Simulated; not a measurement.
All-electron atom: Pa IV in [Rn] 5f2 (the NIST ground configuration). Method: Dirac Kohn-Sham, BLYP, spin-unpolarised, spherical densities, finite nucleus; open shells fill j = l - 1/2 first; Fermi nuclear charge, rms radius 5.6995 fm; computed with a radial shooting solver on a logarithmic mesh with Libxc functionals.

Radial electron density D(r) = 4 pi r^2 rho(r):

r (bohr),D(r) (e/bohr)
0.001547,37.74
0.00208,53.39
0.002796,73.00
0.003759,95.43
0.005054,117.6
0.006795,134.4
0.009063,140.4
0.01219,134.4
0.01638,124.5
0.02203,127.4
0.02961,151.3
0.03982,174.5
0.05353,164.9
0.07197,142.1
0.09676,156.7
0.1291,167.3
0.1735,121.7
0.2333,107.0
0.3136,120.4
0.4217,76.12
0.5669,41.92
0.7622,34.00
1.025,19.94
1.378,11.27
1.838,6.672
2.471,2.318
3.322,0.3738
4.466,0.02442
6.004,0.0005832

D(r) has 4 maxima, at r = 0.00899, 0.0428, 0.119, 0.297 bohr, and minima at 0.0183, 0.0755, 0.212 bohr, inside which lie 2.06, 10.92, 30.12 electrons.

Time and hardware: the calculation behind this took 0.14 s on one thread (processor not recorded).
